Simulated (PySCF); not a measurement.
An unknown gives this computed stick spectrum. Theory: PySCF, TDDFT CAM-B3LYP/def2-SVPD, vertical, gas phase, core orbitals frozen in the response. Geometries: GFN2-xTB, one conformer each.

| state | λ (nm) | f |
| --- | --- | --- |
| S1 | 169.0 | 0.0026 |
| S2 | 159.0 | 0.015 |
| S3 | 154.2 | 0.029 |
| S4 | 152.2 | 0.0038 |
| S5 | 151.3 | 0.012 |
| S6 | 147.3 | 0.035 |
| S7 | 146.6 | 0.025 |
| S8 | 142.9 | 0.011 |

Problem. Which candidate is it? All have the formula C2H8O4Si2.
A. `O([SiH3])[C@H]1CO[Si@@H](O)O1`
B. `O=CO[Si](O)(O)C[SiH3]`
C. `O=C(O)C[Si@@H](O)O[SiH3]`

Solution. A. Its S1, at 7.34 eV, is the highest among the candidates; the nearest of the others has S1 at 5.95 eV. S1 is HOMO→LUMO+1 (83%). Löwdin shares by element: HOMO oxygen 47% or more, carbon 21% (atoms not listed hold the other 32%); LUMO silicon 32%, oxygen 24% or more, hydrogen 16% or more (atoms not listed hold the other 29%). At the same level the other candidates give, for their lowest levels:
- `O=C(O)C[Si@@H](O)O[SiH3]`: 208 nm (f 0.003); 165 nm (f 0.122); 163 nm (f 0.045); 160 nm (f 0.001); 159 nm (f 0.001); T1 5.49 eV; HOMO -9.86, LUMO 0.67 eV
- `O=CO[Si](O)(O)C[SiH3]`: 211 nm (f 0.001); 158 nm (f 0.007); 154 nm (f 0.032); 152 nm (f 0.053); 148 nm (f 0.133); T1 5.34 eV; HOMO -10.07, LUMO 0.60 eV
Triplets come from the Tamm–Dancoff approximation.

Without π bonds the low states are Rydberg-like; a valence basis with one diffuse set may place them up to an eV too high.

Time and hardware: 3 timed runs behind this (TDDFT CAM-B3LYP/def2-SVPD; inputs of 16 atoms) took 2.2 to 2.3 min of wall time each, on one thread of Arm Neoverse N1. The hosts were shared, so the times are rough.
